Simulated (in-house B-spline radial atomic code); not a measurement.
**Binding energies in the uranium ion U⁴⁶⁺**

NIST's tabulated ground configuration is [Kr] 4d10; each binding energy is the energy of the ion with one electron taken from that subshell, relaxed, less that of the parent. All numbers are computed (Dirac-Hartree-Fock, average of configuration; Fermi nucleus of rms radius 5.8571 fm) with a B-spline radial code for spherical atoms, not measured. Energies include first-order Breit, QED and recoil terms.

```
subshell  X-ray name  binding energy (eV)  -ε (eV)  relaxation (eV)
      2s          L1              23913.7  24050.0             33.0
   2p1/2          L2              23097.2  23239.2             38.7
   2p3/2          L3              19316.6  19409.0             32.8
      3s          M1               7671.7   7705.0             10.3
   3p1/2          M2               7307.5   7341.1             11.5
   3p3/2          M3               6412.6   6434.6              9.4
   3d3/2          M4               5846.5   5867.2             12.0
   3d5/2          M5               5667.3   5684.7             11.2
      4s          N1               3338.2   3347.1              1.8
   4p1/2          N2               3172.4   3181.0              2.0
   4p3/2          N3               2895.2   2900.4              1.6
   4d3/2          N4                 2633   2637.2              1.8
   4d5/2          N5               2578.3   2581.6              1.7
```

Relaxation = -ε minus the binding energy without Breit, QED and recoil terms.

Task: What does it cost to remove both a 3p1/2 and a 4d3/2 electron?

Result: 10030 eV, which is 89.76 eV more than the two single binding energies together.

Task: What does it cost to remove both a 2s and a 2p1/2 electron?

Result: 47379 eV, which is 368.5 eV more than the two single binding energies together.

Task: What does it cost to remove both a 3s and a 4d5/2 electron?

Result: 10338 eV, which is 87.69 eV more than the two single binding energies together.

Cost: 20 timed runs behind this needed 0.46 to 0.58 s of wall time each (median 0.51 s), on one thread (processor not recorded).
